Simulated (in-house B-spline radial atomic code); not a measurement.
Ds⁵⁺. Computed with a B-spline radial atomic code. Model: all-electron spherical atom, spin shells full or empty, radial basis limit, no spin-orbit coupling, Breit or QED, empty-state partial waves extrapolated as (l+1/2)^-4, RPA, G0W0 and static COHSEX of the highest shell as one setting changes (uncorrelated shells keep exact exchange).

Empty levels are discrete states of a finite basis, so the steps are uneven.

Without the two-electron picture change, core correlation of heavy ions comes too large.

Given: element Ds; charge 5; filled core Rn; hamiltonian one-electron scalar X2C; mean-field start Hartree-Fock; highest l of empty states 9; nuclear rms radius 6.0522 fm; lowest nl shells left uncorrelated 15; highest mean-field shell 6d up; box radius 10.43 bohr.

Shell: 5f 7 7, 6d 5 0 (electrons up and down).

```
highest empty level kept (hartree)  RPA correlation energy (hartree)  G0W0 level (eV)  G0W0 minus most complete (meV)  COHSEX level (eV)  linearised minus solved G0W0 (meV)
                                12                          -0.32181          -69.624                           183.6            -70.909                                   0
                                24                          -0.35126          -69.745                              62            -71.209                                -0.1
                                42                          -0.36309          -69.789                            18.4             -71.32                                -0.1
                                72                          -0.36754          -69.802                             5.1            -71.354                                -0.1
                               120                          -0.36839          -69.805                             2.1            -71.366                                -0.1
                               216                          -0.36878          -69.807                             0.8            -71.373                                -0.1
                               360                                 ?                ?                               ?                  ?                                   ?
                               720                          -0.36898          -69.807                             0.1            -71.376                                -0.1
                              1440                            -0.369          -69.807                               0            -71.376                                -0.1
                              3000                          -0.36901          -69.807                               0            -71.377                                -0.1
                              7200                                 ?                ?                               ?                  ?                                   ?
                             24000                          -0.36901          -69.807                               0            -71.377                                -0.1
```

(1) What follows for highest empty level kept = 360?

(2) What follows for highest empty level kept = 7200?

## Answers

(1) RPA correlation energy -0.36894 hartree; G0W0 level -69.807 eV; G0W0 minus most complete 0.3 meV; COHSEX level -71.375 eV; linearised minus solved G0W0 -0.1 meV.

(2) RPA correlation energy -0.36901 hartree; G0W0 level -69.807 eV; G0W0 minus most complete 0 meV; COHSEX level -71.377 eV; linearised minus solved G0W0 -0.1 meV.

Cost: 12 timed runs behind this took 2.1 to 2.8 s of wall time each (median 2.5 s), on one thread of Arm Neoverse N1. The hosts were shared, so the times are rough.
